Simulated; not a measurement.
Two structures of C2H6BFO, closed shell, reached by relaxing down either side of one saddle point (PBE0-D4/def2-TZVP). Energies are electronic, without zero-point energy. Computed with an electronic-structure code (basis: def2-TZVPP and def2-QZVPP); correlated methods freeze the cores. Extrapolation: Hartree–Fock as exp(−7.88 √X), correlation as X^−2.97. First:

B1  (-0.422, 0.009, 1.159)
C2  (0.462, 0.153, -0.134)
C3  (-0.157, -0.405, -1.410)
O4  (-0.170, 0.628, 2.338)
H5  (0.604, 1.193, 2.312)
F6  (-1.496, -0.778, 1.155)
H7  (1.416, -0.354, 0.069)
H8  (0.733, 1.207, -0.269)
H9  (-1.085, 0.115, -1.661)
H10  (0.519, -0.306, -2.262)
H11  (-0.404, -1.462, -1.299)
(Å)

Second:

```json
{"atom": "B1", "x (Å)": "-0.9768", "y (Å)": "-0.5621", "z (Å)": "2.2172"}
{"atom": "C2", "x (Å)": "0.9309", "y (Å)": "0.4154", "z (Å)": "-0.3636"}
{"atom": "C3", "x (Å)": "-0.2031", "y (Å)": "0.0230", "z (Å)": "-1.2949"}
{"atom": "O4", "x (Å)": "-1.4548", "y (Å)": "0.5192", "z (Å)": "2.4569"}
{"atom": "H5", "x (Å)": "0.5806", "y (Å)": "1.0744", "z (Å)": "0.4352"}
{"atom": "F6", "x (Å)": "-0.4790", "y (Å)": "-1.7186", "z (Å)": "1.9754"}
{"atom": "H7", "x (Å)": "1.3943", "y (Å)": "-0.4618", "z (Å)": "0.0964"}
{"atom": "H8", "x (Å)": "1.7181", "y (Å)": "0.9491", "z (Å)": "-0.9008"}
{"atom": "H9", "x (Å)": "-0.6596", "y (Å)": "0.9017", "z (Å)": "-1.7552"}
{"atom": "H10", "x (Å)": "0.1476", "y (Å)": "-0.6284", "z (Å)": "-2.0988"}
{"atom": "H11", "x (Å)": "-0.9981", "y (Å)": "-0.5120", "z (Å)": "-0.7680"}
```

Question: Which bonds change from the first to the second?

Answer: C₂H₆BFO ([CH3][CH2][B]([OH])[F]) → C₂H₆ (CC) + BOF; bonds formed: C2–H5; bonds broken: B1–C2, O4–H5.

Question: Give the saddle point's structure and its height above each. (Judge from chemistry; the value comes from the calculation.)

Answer: The calculation gives: 280.1 kJ/mol above the first and 172.3 kJ/mol above the second (CCSD(T) at an estimated basis limit (MP2 extrapolated from triple and quadruple zeta, plus CCSD(T) − MP2 in triple zeta)).
```xyz
11
angstrom
B -0.4205 -0.1723 1.4399
C 0.6137 0.1395 -0.0194
C -0.2272 -0.1297 -1.2573
O -0.5687 0.8711 2.1585
H 0.1738 0.9213 0.9453
F -0.8146 -1.4363 1.4239
H 1.3436 -0.6425 0.2045
H 1.2291 1.0424 -0.1643
H -0.9493 0.6725 -1.4219
H 0.4003 -0.2015 -2.1478
H -0.7801 -1.0646 -1.1613
```

No T1 diagnostic of these runs exceeds 0.015.

Labels in which every atom is bracketed show which atoms are joined, not bond orders.

For scale, one of the runs: CCSD(T)/def2-TZVPP, 239 basis functions, launched by `dft run in.yaml --threads 4 --pin off --events-out ev --progress --plain --max-ram 9574MiB`. Time: 2 min of wall clock on 4 CPU threads of an Arm Neoverse V2; the host was shared. Peak host memory: 4.9 GiB.
